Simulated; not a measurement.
Results of a calculation; reference values are marked as such.
The bismuth ion Bi2+, configuration [Hg] 6p1. Code: a radial shooting solver on a logarithmic mesh with Libxc functionals. Model: scalar-relativistic Kohn-Sham, LDA (Slater exchange, Perdew-Wang correlation), spin-polarised, spherical densities, finite nucleus; open shells are filled with parallel spins first (spin-orbit coupling, left out, can overturn this in heavy ions); Fermi nuclear charge, rms radius 5.5211 fm.

Normalised radial functions P(r) = r R(r), r in bohr:

r         5p down    5d up    6p up
0.001111   0.0037   0.0000   0.0012
0.001294   0.0048   0.0000   0.0016
0.001506   0.0061   0.0000   0.0020
0.00174    0.0077   0.0001   0.0026
0.002025   0.0099   0.0001   0.0033
0.002358   0.0127   0.0001   0.0042
0.002745   0.0162   0.0002   0.0054
0.003195   0.0207   0.0003   0.0069
0.00372    0.0264   0.0004   0.0088
0.00433    0.0335   0.0006   0.0111
0.005041   0.0424   0.0009   0.0141
0.005869   0.0536   0.0014   0.0178
0.006832   0.0673   0.0020   0.0224
0.007954   0.0841   0.0030   0.0279
0.00926    0.1043   0.0045   0.0346
0.01069    0.1268   0.0065   0.0421
0.01245    0.1543   0.0096   0.0512
0.01449    0.1852   0.0141   0.0615
0.01687    0.2188   0.0204   0.0727
0.01964    0.2535   0.0293   0.0841
0.02287    0.2865   0.0416   0.0951
0.02662    0.3138   0.0584   0.1041
0.03099    0.3302   0.0806   0.1095
0.03608    0.3289   0.1092   0.1090
0.042      0.3029   0.1448   0.1003
0.04889    0.2457   0.1871   0.0812
0.05692    0.1535   0.2343   0.0505
0.06627    0.0280   0.2826   0.0087
0.07653   -0.1129   0.3233  -0.0382
0.08909   -0.2659   0.3520  -0.0889
0.1037    -0.3940   0.3546  -0.1311
0.1207    -0.4616   0.3189  -0.1528
0.1406    -0.4355   0.2358  -0.1431
0.1636    -0.2978   0.1035  -0.0960
0.1905    -0.0588  -0.0677  -0.0155
0.2218     0.2350  -0.2532   0.0824
0.2582     0.5057  -0.4154   0.1706
0.3006     0.6635  -0.5114   0.2183
0.3499     0.6380  -0.5051   0.2018
0.4073     0.4077  -0.3798   0.1151
0.4742     0.0138  -0.1457  -0.0244
0.5477    -0.4256   0.1430  -0.1710
0.6376    -0.8484   0.4655  -0.2955
0.7422    -1.1309   0.7474  -0.3471
0.8641    -1.2215   0.9397  -0.3019
1.006     -1.1300   1.0175  -0.1627
1.171     -0.9151   0.9840   0.0430
1.363     -0.6540   0.8649   0.2730
1.587     -0.4128   0.6967   0.4833
1.848     -0.2288   0.5155   0.6375
2.151     -0.1102   0.3492   0.7131
2.504     -0.0455   0.2150   0.7041
2.915     -0.0157   0.1188   0.6214
3.367     -0.0048   0.0604   0.4977
3.919     -0.0011   0.0257   0.3507
4.563     -0.0002   0.0093   0.2170
5.312     0.0000   0.0027   0.1162
6.184     0.0000   0.0007   0.0530
7.199     0.0000   0.0001   0.0201
8.381     0.0000   0.0000   0.0062

5p down: eigenvalue -113.58 eV, 3 radial nodes at r = 0.0683, 0.197, 0.476 bohr, <r> = 0.947 bohr, 90 % of the charge inside 1.36 bohr. 5d up: eigenvalue -44.788 eV, 2 radial nodes at r = 0.180, 0.511 bohr, <r> = 1.23 bohr, 90 % of the charge inside 1.85 bohr. 6p up: eigenvalue -19.869 eV, 4 radial nodes at r = 0.0681, 0.195, 0.463, 1.14 bohr, <r> = 2.60 bohr, 90 % of the charge inside 3.77 bohr.

Time and hardware: the calculation behind this took 0.28 s of wall time on one thread (processor not recorded).
